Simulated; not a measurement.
A set of 12 reactions (group exchange), with CCSD(T)/CBS values in kJ/mol:

```
                                                                  reaction      ΔE
       `N[SiH](F)[SiH2]O` + `C=C=C(O)F` → `C=C=C(O)[SiH2]O` + `N[SiH](F)F`  -269.9
                              `O=C[SiH2]CS` + `BO` → `O=C[SiH2]BO` + CH₃SH     2.9
                   `[CH3][InH][CH3]` + `C=CF` → `C=[C](F)[InH][CH3]` + CH₄   -16.5
             `CO[SiH](O)O` + `[SiH3]C1CC1` → `C[SiH2]C1CC1` + `O[SiH](O)O`  -100.5
                `FCOB[SiH2]S` + `C[O][AlH2]` → `C[O][AlH][SiH2]S` + `BOCF`   -31.4
      `[BH2][SnH]([OH])[OH]` + `FC1C=C1` → `BC1(F)C=C1` + `[OH][SnH2][OH]`   -26.4
              `N=[CH][AlH][F]` + `C=CCCCl` → `N=[CH][AlH2]` + `C=CCC(F)Cl`   267.9
         `F[Si](F)(Cl)Cl` + `O[SiH2]OCF` → `O[SiH2]O[Si](F)(Cl)Cl` + `FCF`    11.7
`[CH3][Ge]([OH])([OH])[OH]` + `C1CSC1` → `[OH][GeH]([OH])[OH]` + `CC1CCS1`    35.7
                   `F[CH]([GeH3])CCl` + `CBN` → `N[BH][GeH3]` + `CC(F)CCl`    -3.0
                     `C#C[TeH]` + `[OH][GeH3]` → `[OH][GeH2][TeH]` + `C#C`   -98.3
           `OB(F)[NH][AlH2]` + `COC(C)=N` → `CB(F)[NH][AlH2]` + `COC(=N)O`   122.9
```

Computed with an electronic-structure code on PBE0-D4/def2-TZVP structures; ΔE is electronic, products minus reactants. CCSD(T)/CBS adds triple-zeta CCSD(T) − MP2 to the extrapolated MP2 energy (def2 sets, frozen cores). This one scheme is used for every species. Functionals use def2-TZVPP. B3LYP here is the variant with VWN-RPA as its local correlation; programs differ in this. Elements past krypton have def2 core potentials. For Ge, In, Sn, Te outer-core shells are correlated without core-valence functions, which leaves a few kJ/mol of doubt a bond. Scalar relativity is left out up to krypton. One conformer a species, not always the lowest. Close contacts that the SMILES don't draw, and that count in the energies: Al···F 2.01 Å in `CB(F)[NH][AlH2]`.

Q: Give the mean, mean absolute and largest difference (level minus CCSD(T)/CBS, kJ/mol) for: r2SCAN-D4, B3LYP-D4, ωB97X-V, B2PLYP, PBE, B3LYP, HF/def2-TZVPP, SCS-MP2/def2-TZVPP, CCSD/def2-TZVPP, CCSD(T)/def2-TZVPP, SCS-MP2/def2-QZVPP, HF/CBS(def2), MP2/CBS(def2), CCSD/CBS(def2). (Estimate.)

A: Computed: 
| level | mean | mean absolute | largest |
| --- | --- | --- | --- |
| r2SCAN-D4 | -1.6 | 5.3 | 18.2 |
| B3LYP-D4 | 0.6 | 5.0 | 16.7 |
| ωB97X-V | 0.0 | 5.7 | 21.3 |
| B2PLYP | 1.1 | 2.7 | 5.8 |
| PBE | 0.3 | 9.0 | 43.9 |
| B3LYP | 1.8 | 5.0 | 18.1 |
| HF/def2-TZVPP | 2.1 | 6.2 | 17.6 |
| SCS-MP2/def2-TZVPP | 1.6 | 3.4 | 8.5 |
| CCSD/def2-TZVPP | 1.3 | 2.4 | 4.9 |
| CCSD(T)/def2-TZVPP | 0.6 | 2.3 | 5.9 |
| SCS-MP2/def2-QZVPP | 1.4 | 3.7 | -11.0 |
| HF/CBS(def2) | 2.3 | 6.4 | 17.9 |
| MP2/CBS(def2) | -0.1 | 4.6 | -16.9 |
| CCSD/CBS(def2) | 0.7 | 1.3 | 3.1 |

The largest T1 diagnostic in the set is 0.017, for `O=C[SiH2]BO` (customary mark 0.02).

CCSD(T)/CBS is a level of theory with its own doubt, and the functionals carry their triple-zeta basis error, so these figures describe this set and don't rank the functionals.

Wall times of runs on species here (4 to 15 atoms): PBE0-D4/def2-TZVPP single point (48 runs), 0.25 to 7.5 s each on 2 to 4 threads, plus one NVIDIA H100 GPU for 2 of the runs; r2SCAN-D4/def2-TZVPP single point (48 runs), 0.6 to 9 s each on 2 to 4 threads, plus one NVIDIA H100 GPU for 2 of the runs; wB97X-V/def2-TZVPP single point (48 runs), 0.75 to 15 s each on 2 to 4 threads, plus one NVIDIA H100 GPU for 2 of the runs; MP2/def2-QZVPP single point (40 runs), 3.8 to 50 s each on 2 to 4 threads, plus one NVIDIA H100 GPU for 3 of the runs; PBE0-D4/def2-TZVP relaxation (48 runs), 0.85 s to 2.8 min each on 2 to 4 threads, plus one NVIDIA H100 GPU for 4 of the runs; PBE0-D4/def2-TZVP vibrational analysis (36 runs), 1.7 s to 4 min each on 2 to 4 threads, plus one NVIDIA H100 GPU for one of the runs. They ran on various AMD EPYC, Arm Neoverse and Intel Xeon processors (where recorded). Some hosts and some GPUs were shared with other jobs. The program was a development build.
